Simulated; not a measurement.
Compare A (`C=C(C)S[SiH3]`) with its isomer B (`C=C([SiH3])SC`).

Computed with an electronic-structure code on PBE0-D4/def2-TZVP structures; ΔE is electronic, products minus reactants. CCSD(T)/CBS is the MP2 limit (def2-TZVPP, def2-QZVPP) plus CCSD(T) − MP2 in def2-TZVPP, frozen cores. Functionals use def2-TZVPP. B3LYP here is the variant with VWN-RPA as its local correlation; programs differ in this. Each species was taken in one conformer, which may not be the lowest.

A:

```xyz
13

C     1.1191   -0.1954    1.3192
C     0.7182   -0.3960    0.0695
C     0.2878   -1.7155   -0.4773
S     0.7058    0.9572   -1.1073
Si   -1.1581    1.7871   -0.4965
H     1.1399   -1.0173    2.0278
H     1.4363    0.7793    1.6673
H     0.3424   -2.4929    0.2872
H    -0.7370   -1.6613   -0.8550
H     0.9202   -2.0048   -1.3209
H    -1.0671    2.3858    0.8597
H    -1.4987    2.8381   -1.4887
H    -2.2089    0.7357   -0.4849
```

B:

Z-matrix (Å, degrees):
```
Si
C 1 1.870
H 1 1.487 2 110.8
H 1 1.485 2 107.8 3 -120.4
H 1 1.487 2 111.4 3 120.0
S 2 1.754 1 121.3 3 -51.3
C 2 1.337 1 119.3 3 123.1
C 6 1.798 2 103.4 1 -28.0
H 7 1.084 2 120.9 1 -0.4
H 7 1.087 2 122.2 1 -179.4
H 8 1.091 6 105.6 2 178.8
H 8 1.090 6 111.7 2 -63.0
H 8 1.091 6 111.9 2 61.2
```

Q: Which isomer does CCSD(T)/CBS put lower? Give the gap. (Estimate.)

A: the program gave: A, by 16.9 kcal/mol.

Q: Give E(B) − E(A) in kcal/mol with r2SCAN-D4, B3LYP-D4, B3LYP, HF/def2-TZVPP, B2PLYP, CCSD/def2-TZVPP, MP2/def2-TZVPP. (Best estimate.)

A: Computed: r2SCAN-D4 16.5, B3LYP-D4 16.1, B3LYP 16.2, HF/def2-TZVPP 18.2, B2PLYP 16.6, CCSD/def2-TZVPP 17.1, MP2/def2-TZVPP 17.5. None reverses the order clearly.

Largest T1 diagnostic: 0.012.

From PBE to PBE0 (25 % exact exchange), in def2-TZVPP and without D4, E(B) − E(A) moves by +1.0 kcal/mol.

Wall-clock times of runs on species here (13 atoms): PBE0-D4/def2-TZVPP single point (2 runs), 3.6 to 4.5 s each; r2SCAN-D4/def2-TZVPP single point (2 runs), 5.5 to 6.5 s each; B3LYP-D4/def2-TZVPP single point (2 runs), 6 to 7.5 s each; MP2/def2-QZVPP single point (2 runs), 36 to 46 s each; PBE0-D4/def2-TZVP relaxation (2 runs), 34 s to 1.7 min each; CCSD(T)/def2-TZVPP single point (2 runs), 3.7 to 4.2 min each. They ran on 4 threads of Arm Neoverse V1 or Arm Neoverse V2. The hosts were shared, and the program was a development build.
